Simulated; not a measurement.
The numbers below are computed, except where a source is named.
Question: Coulomb parameter of the 4f shell of the thulium ion Tm2+ in the model configuration [Xe] 4f11.5 6s1.5, as a second difference U = [E(n + 0.5) + E(n - 0.5) - 2 E(n)] / (0.5)^2 with all orbitals relaxed. "Bare": the charge of the atom changes with n. "Screened": the 6s shell takes up the change at fixed total charge, which measures U(4f,4f) + U(6s,6s) - 2 U(4f,6s). Code: a radial shooting solver on a logarithmic mesh with Libxc functionals. Model: scalar-relativistic Kohn-Sham, BLYP, spin-unpolarised, spherical densities, finite nucleus; Fermi nuclear charge, rms radius 5.2256 fm. Estimate both.

Answer: U(bare) = 19.348 eV, U(screened by 6s) = 8.607 eV, against the Slater integral F0(4f,4f) = 34.591 eV with frozen orbitals.

Time and hardware: 5 timed runs behind this took 0.13 to 0.14 s of wall time each (median 0.14 s), on one thread (processor not recorded).
